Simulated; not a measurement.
Coupled-cluster diagnostics for AlCl2(vinyl) (C2H3AlCl2).

Geometry of the singlet (PBE0-D4/def2-SVP):

```xyz
8

Al    1.201    0.484    0.561
Cl    2.030    2.221    1.385
Cl    2.415   -1.223    0.448
C    -0.608    0.404   -0.085
C    -1.111   -0.727   -0.605
H    -1.267    1.281   -0.040
H    -0.519   -1.646   -0.686
H    -2.141   -0.793   -0.978
```

Correlated methods freeze 17 core orbitals.

Estimate the CCSD(T) correlation energy, the shares of MP2 and (T), T1 and the reference's ⟨S²⟩ for: charge 0, singlet, own geometry in def2-TZVPP; and the rough time on 4 threads of Arm Neoverse V2 on a shared host.


| state | basis | correlation (eV) | MP2 share (%) | (T) share (%) | T1 | ⟨S²⟩ (pure) | wall time |
| --- | --- | --- | --- | --- | --- | --- | --- |
| charge 0, singlet, own geometry | def2-TZVPP | -23.195 | 89.6 | 4.3 | 0.010 | 0.00 (0.00) | 3.8 min |
Customary marks for T1 are 0.02 (closed shells), 0.045 (open shells) and about 0.05 (3d metals). T1 stays under 0.02 throughout.
